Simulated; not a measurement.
The numbers below are computed, except where a source is named.
Correlation energies from several functionals, in hartree. Species: In3+ [Kr] 4d10; Hf4+ [Xe] 4f14; Rg [Rn] 5f14 6d10 7s1; Pd [Kr] 4d10; Cl2+ [Ne] 3s2 3p3. Level of theory: non-relativistic Kohn-Sham, LDA (Slater exchange, Perdew-Wang correlation), spin-polarised, spherical densities, point nucleus (a radial shooting solver on a logarithmic mesh with Libxc functionals). Every spin shell is full or empty, so the densities are truly spherical. Functionals are evaluated on that one density, not self-consistently.

functional     In3+     Hf4+       Rg       Pd      Cl2+
PW92        -4.5277  -7.1720  -12.087  -4.3410   -1.1950
Wigner      -2.4849  -3.7061  -6.0215  -2.4561  -0.70570
Chachiyo    -4.4692  -7.0930  -11.967  -4.2817   -1.1710
PBE         -2.5196  -4.1578  -7.3482  -2.4128  -0.55304
PBEsol      -2.8470  -4.6644  -8.1624  -2.7341  -0.65046
LYP         -2.3859  -3.7322  -6.1987  -2.3160  -0.60612
PW91        -2.7240  -4.4726  -7.8476  -2.6061  -0.61160
AM05        -4.2206  -6.7449  -11.469  -4.0369   -1.0832
TPSS        -2.5213  -4.1575  -7.3415  -2.4146  -0.55911
revTPSS     -2.5486  -4.1916  -7.3920  -2.4454  -0.57299
SCAN        -2.4982  -4.2053  -7.4040  -2.4197  -0.55305
r2SCAN      -2.5115  -4.2214  -7.4024  -2.4333  -0.55842
B95         -3.0789  -5.1870  -9.1893  -2.9213  -0.65436
Tao-Mo      -2.4346  -4.0618  -7.2203  -2.3279  -0.50700

Timing: 5 timed runs behind this took 0.19 to 0.53 s of wall time each (median 0.31 s), on one thread (processor not recorded).
